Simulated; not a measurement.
Consider the substitution at a C–Al bond: `CC[CH2][AlH][CH3]` + HCl → `CCCCl` + `[CH3][AlH2]`.

Gas-phase electronic energies from the program, PBE0-D4/def2-TZVP geometries. CBS: MP2 limit from def2 TZ/QZ plus the TZ coupled-cluster correction, frozen cores. This one scheme is used for every species. DFT in def2-TZVPP. B3LYP here is the variant with VWN-RPA as its local correlation; programs differ in this. Each species was taken in one conformer, which may not be the lowest.

`CC[CH2][AlH][CH3]`:

Z-matrix (Å, degrees):
```
C
C 1 1.520
H 1 1.096 2 111.2
H 1 1.094 2 110.9 3 119.6
H 1 1.093 2 112.0 3 -120.0
C 2 1.528 1 112.4 3 -61.1
H 2 1.097 1 108.9 3 176.1
H 2 1.096 1 109.1 3 61.1
Al 6 1.964 2 116.0 1 63.5
H 6 1.100 2 110.3 1 -175.2
H 6 1.098 2 110.1 1 -60.6
C 9 1.956 6 122.2 2 18.2
H 9 1.596 6 119.0 2 -163.7
H 12 1.093 9 113.5 6 5.0
H 12 1.096 9 110.4 6 -115.7
H 12 1.095 9 111.1 6 127.0
```

HCl:

```xyz
2

Cl    0.072   -0.633    0.050
H    -0.072    0.633   -0.050
```

`CCCCl`:

```xyz
11

C     1.173    0.090    0.552
C    -0.343    0.022    0.536
C    -0.932   -0.232   -0.833
Cl   -0.608    1.113   -1.968
H     1.534    0.906   -0.076
H     1.545    0.253    1.565
H     1.612   -0.840    0.179
H    -0.771    0.944    0.942
H    -0.687   -0.793    1.184
H    -2.015   -0.336   -0.790
H    -0.508   -1.126   -1.292
```

`[CH3][AlH2]`:

```xyz
7

C    -0.403   -0.109    0.792
Al    0.490    0.155   -0.922
H    -1.046    0.732    1.065
H    -1.049   -0.994    0.736
H     0.302   -0.288    1.608
H    -0.177    1.053   -2.053
H     1.883   -0.548   -1.225
```

Task: Is it downhill or uphill in electronic energy at CCSD(T)/CBS, and by how much? (An estimate is asked.)

Result: the program gave: Uphill: ΔE = +45.4 kJ/mol.

Task: What do these levels give: PBE-D4, BLYP-D4, r2SCAN-D4, B97M-V, B3LYP-D4, BHLYP-D4, CAM-B3LYP-D4, PBE, CAM-B3LYP, LC-ωPBE, HF/def2-TZVPP, MP2/def2-QZVPP? (An estimate is asked.)

Result: The calculation gave: PBE-D4 44.4, BLYP-D4 40.9, r2SCAN-D4 45.4, B97M-V 36.3, B3LYP-D4 42.0, BHLYP-D4 41.2, CAM-B3LYP-D4 41.9, PBE 40.9, CAM-B3LYP 38.2, LC-ωPBE 43.8, HF/def2-TZVPP 27.2, MP2/def2-QZVPP 47.2 kJ/mol.

Largest T1 diagnostic among the species: 0.009.

In def2-TZVPP, CCSD(T) changes the Hartree–Fock value by +19.2 kJ/mol (the triples alone add +1.0 kJ/mol) and MP2 changes it by +20.5 kJ/mol. Leaving LDA and LC-ωPBE aside and taking each functional with its dispersion term where it has one, the values, not all of them listed here, spread over 9.1 kJ/mol, from B97M-V to r2SCANh-D4. LDA lies +5.4 kJ/mol from PBE without D4.

Wall times of runs on species here (2 to 16 atoms): BLYP-D4/def2-TZVPP single point (4 runs), 0.2 to 3 s each on 2 to 4 threads; PBE0-D4/def2-TZVPP single point (4 runs), 0.2 to 4.2 s each on 2 to 4 threads; r2SCAN-D4/def2-TZVPP single point (4 runs), 0.6 to 7.5 s each on 2 to 4 threads; LC-wPBE/def2-TZVPP single point (2 runs), 1.8 to 3.6 s each on 2 to 4 threads; MP2/def2-QZVPP single point (2 runs), 18 to 34 s each on 2 to 4 threads; CCSD(T)/def2-QZVPP single point (2 runs), 0.95 s to 6.2 min each on 2 threads. They ran on AMD EPYC 9R45 or Arm Neoverse V1 (where recorded). Some hosts were shared with other jobs. The program was a development build.
